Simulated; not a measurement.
Species: Nb1.25+. Configuration: [Kr] 5s(up 0.5, down 0.5) 4d(up 1.75, down 1) (fractional occupations, a model configuration). Calculated with a radial shooting solver on a logarithmic mesh with Libxc functionals: scalar-relativistic Kohn-Sham, LDA (Slater exchange, Perdew-Wang correlation), spin-polarised, spherical densities, point nucleus.

Normalised radial functions P(r) = r R(r), r in bohr:

| r | 4p down | 4d down |
|---|---|---|
| 0.00384 | 0.0049 | 0.0000 |
| 0.005914 | 0.0107 | 0.0001 |
| 0.00911 | 0.0230 | 0.0003 |
| 0.01392 | 0.0472 | 0.0010 |
| 0.02144 | 0.0934 | 0.0033 |
| 0.03303 | 0.1700 | 0.0101 |
| 0.05087 | 0.2694 | 0.0290 |
| 0.07774 | 0.3332 | 0.0739 |
| 0.1197 | 0.2380 | 0.1635 |
| 0.1844 | -0.1110 | 0.2869 |
| 0.2818 | -0.4843 | 0.3510 |
| 0.4341 | -0.3513 | 0.2017 |
| 0.6687 | 0.4085 | -0.2046 |
| 1.03 | 0.9815 | -0.6322 |
| 1.574 | 0.7646 | -0.7518 |
| 2.424 | 0.2632 | -0.5401 |
| 3.734 | 0.0351 | -0.2352 |
| 5.706 | 0.0013 | -0.0515 |
| 8.79 | 0.0000 | -0.0036 |

4p down: eigenvalue -46.404 eV, 2 radial nodes at r = 0.165, 0.543 bohr, <r> = 1.29 bohr, 90 % of the charge inside 1.92 bohr. 4d down: eigenvalue -13.808 eV, 1 radial node at r = 0.551 bohr, <r> = 1.91 bohr, 90 % of the charge inside 3.05 bohr.

Run time: the run behind this took 0.2 s of wall time on one thread (processor not recorded).
